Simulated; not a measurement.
Reactions of AlBH$_{6}$OSi (`OB[SiH2][AlH2]`).

Computed with an electronic-structure code on PBE0-D4/def2-TZVP structures; ΔE is electronic, products minus reactants. CCSD(T)/CBS is the MP2 limit (def2-TZVPP, def2-QZVPP) plus CCSD(T) − MP2 in def2-TZVPP, frozen cores. This one scheme is used for every species, atoms too. Open shells (•) are unrestricted, without spin–orbit coupling. Spin–orbit coupling would lower the free atoms: a little for Al, B, O, Si. Bonds to Se are less sure, by a few kJ/mol each and by 10 to 20 or more in all where they break to atoms, as the def2 sets lack core-valence functions. Scalar relativity is left out up to krypton. Each species was taken in one conformer, which may not be the lowest. Close contacts that the SMILES don't draw, and that count in the energies: Al···F 2.01 Å in `FC[Se][AlH2]`.

| reaction | CCSD(T)/CBS(def2) (kJ/mol) |
| --- | --- |
| `OB[SiH2][AlH2]` + `C=O` → `O=C[SiH2]BO` + `[AlH3]` | 12 |
| `OB[SiH2][AlH2]` + `N[SiH2]F` → `F[SiH2][NH][AlH2]` + `OB[SiH3]` | ? |
| `OB[SiH2][AlH2]` + `CSBO` → `CS[SiH2]BO` + `O[BH][AlH2]` | 73 |
| `OB[SiH2][AlH2]` → `[BH2][AlH][O][SiH3]` | ? |
| `OB[SiH2][AlH2]` + `[CH3][Al]([NH2])[CH]=O` → `O=C[SiH2]BO` + `[CH3][Al]([NH2])[AlH2]` | -7 |
| `OB[SiH2][AlH2]` + `C=COCC` → `CCOBO` + `C=C[SiH2][AlH2]` | -194 |
| `OB[SiH2][AlH2]` + `B[Se]CF` → `FC[Se][AlH2]` + `B[SiH2]BO` | ? |
| `OB[SiH2][AlH2]` + `B[SiH2]N` → `B[SiH2]BO` + `N[SiH2][AlH2]` | 10 |
| `OB[SiH2][AlH2]` + CH₃OH → `CO[SiH2]BO` + `[AlH3]` | -78 |
| `OB[SiH2][AlH2]` → Al• + B• + 6 H• + O• + Si• | 3113 |

Fill in the missing values. (Estimate.)

The calculation gave: `OB[SiH2][AlH2]` + `N[SiH2]F` → `F[SiH2][NH][AlH2]` + `OB[SiH3]`: -95.0 kJ/mol; `OB[SiH2][AlH2]` → `[BH2][AlH][O][SiH3]`: -87.3 kJ/mol; `OB[SiH2][AlH2]` + `B[Se]CF` → `FC[Se][AlH2]` + `B[SiH2]BO`: -8.0 kJ/mol.

Largest T1 diagnostic: 0.018, for Al•.

Wall-clock times of runs on species here (4 to 13 atoms): PBE0-D4/def2-TZVPP single point (23 runs), 0.35 to 4.4 s each; MP2/def2-QZVPP single point (20 runs), 3.4 to 41 s each; PBE0-D4/def2-TZVP relaxation (23 runs), 1.1 s to 2.1 min each; PBE0-D4/def2-TZVP vibrational analysis (17 runs), 4 s to 3.4 min each. They ran on 2 to 4 threads of various AMD EPYC, Arm Neoverse and Intel Xeon processors (where recorded). Some hosts were shared, and the program was a development build.
